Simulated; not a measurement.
Values are calculated unless marked as measured or tabulated.
Species: Rb III. Configuration: [Ar] 3d10 4s2 4p5. Code: a radial shooting solver on a logarithmic mesh with Libxc functionals. Model: Dirac Kohn-Sham, OLYP, spin-unpolarised, spherical densities, finite nucleus; open shells are shared between the two j in proportion to 2j + 1; Fermi nuclear charge, rms radius 4.2036 fm.

Spin-orbit splittings of the eigenvalues, e(l+1/2) - e(l-1/2), with zeta = 2 splitting/(2l+1) and mean radii in bohr:

shell	occ.	splitting (eV)	zeta (eV)	<r> j=l-1/2	<r> j=l+1/2
2p	6	60.77	40.52	0.1522	0.1563
3p	6	9.154	6.103	0.5108	0.5212
3d	10	1.563	0.6250	0.5209	0.5246
4p	5	0.9797	0.6531	1.613	1.644
4d	0	0.06543	0.02617	2.640	2.655

The calculation behind this took 0.1 s on one thread (processor not recorded).
